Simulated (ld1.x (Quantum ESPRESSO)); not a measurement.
**Md TM: all-electron and pseudo phase curves**

```
Element                 : mendelevium (Md)
Generator               : ld1.x (Quantum ESPRESSO) 7.5
Type                    : norm-conserving Troullier–Martins (Kleinman–Bylander form)
Functional              : PBE
Relativity              : scalar-relativistic
Frozen core             : [Xe] 4f14 5d10
Valence charge          : 23
Reference configuration : 5f13 6s2 6p6 6d0 7s1.5 7p0 (charge +0.5)
Partial waves           : 6p (bound): rc 1.40 bohr; 6d (bound, empty): rc 2.70 bohr; 5f (bound): rc 0.90 bohr; 6s (bound): rc 1.35 bohr
Local potential         : the s channel
Core correction         : a·sin(br)/r model core inside 0.65 bohr
```

Occupied shells without a wave of their own: 7s. They enter only through the test configuration that unscreens the potential, and ld1.x also counts them in the model core charge.

The phase is arctan(r·u′/u) with u = r·R(r), unwrapped; energies in Ry, scanned from -7 to 5 Ry. A pole is an energy at which the radial function vanishes at the test radius. The pseudo phase is shifted by a multiple of π to meet the all-electron one at the reference energy, and phase errors are pseudo minus all-electron; the curves can meet again beyond the range given. Levels narrower than the energy grid can be missing from the lists of poles.

Q: For each channel, where are the poles, and over which energies does the pseudopotential scatter like the atom?

A:

```csv
channel,radius (bohr),reference energy (Ry),"poles, all-electron","poles, pseudo",unbroken range about the reference energy with phases within 0.05 rad,phase error 1 Ry above the reference energy (rad)
s,2.94,-4.80,"-4.78, 1.79","-4.78, 1.70",below -0.5,-0.000
p,2.94,-2.10,"-1.95, 3.81","-1.95, 3.66",below 0.7,-0.001
d,2.94,-0.22,0.76,0.75,below 2.4,-0.002
f,2.94,-0.64,"-0.60, 3.80","-0.60, 3.86",the whole range,+0.001
```

ld1.x takes every shell without a wave as core, so the model core holds the 7s electrons as well and exchange and correlation see them twice. This cancels in the reference configuration, but the file is broken for other ones, and its errors say nothing about a proper core correction.

Phases in the p channel:

| E (Ry) | all-electron | pseudo |
| --- | --- | --- |
| -7.00 | 1.433 | 1.433 |
| -6.74 | 1.430 | 1.430 |
| -6.48 | 1.427 | 1.427 |
| -6.22 | 1.423 | 1.423 |
| -5.96 | 1.419 | 1.419 |
| -5.70 | 1.415 | 1.415 |
| -5.44 | 1.410 | 1.410 |
| -5.18 | 1.405 | 1.405 |
| -4.92 | 1.399 | 1.399 |
| -4.66 | 1.393 | 1.393 |
| -4.40 | 1.385 | 1.385 |
| -4.14 | 1.377 | 1.377 |
| -3.88 | 1.367 | 1.367 |
| -3.62 | 1.354 | 1.354 |
| -3.36 | 1.337 | 1.337 |
| -3.10 | 1.314 | 1.314 |
| -2.84 | 1.277 | 1.277 |
| -2.58 | 1.198 | 1.198 |
| -2.32 | 0.822 | 0.821 |
| -2.06 | -1.412 | -1.412 |
| -1.80 | -1.661 | -1.661 |
| -1.54 | -1.735 | -1.735 |
| -1.28 | -1.781 | -1.781 |
| -1.02 | -1.821 | -1.822 |
| -0.76 | -1.863 | -1.865 |
| -0.50 | -1.914 | -1.916 |
| -0.24 | -1.980 | -1.984 |
| 0.02 | -2.076 | -2.082 |
| 0.28 | -2.229 | -2.242 |
| 0.54 | -2.503 | -2.531 |
| 0.80 | -2.998 | -3.053 |
| 1.06 | -3.622 | -3.679 |
| 1.32 | -4.049 | -4.086 |
| 1.58 | -4.279 | -4.303 |
| 1.84 | -4.411 | -4.429 |
| 2.10 | -4.495 | -4.510 |
| 2.36 | -4.554 | -4.566 |
| 2.62 | -4.597 | -4.608 |
| 2.88 | -4.631 | -4.641 |
| 3.14 | -4.658 | -4.668 |
| 3.40 | -4.681 | -4.691 |
| 3.66 | -4.702 | -4.712 |
| 3.92 | -4.720 | -4.732 |
| 4.18 | -4.738 | -4.750 |
| 4.44 | -4.754 | -4.769 |
| 4.70 | -4.771 | -4.787 |
| 4.96 | -4.788 | -4.808 |

Timing: the calculation behind this took 2.7 s on one thread (processor not recorded).
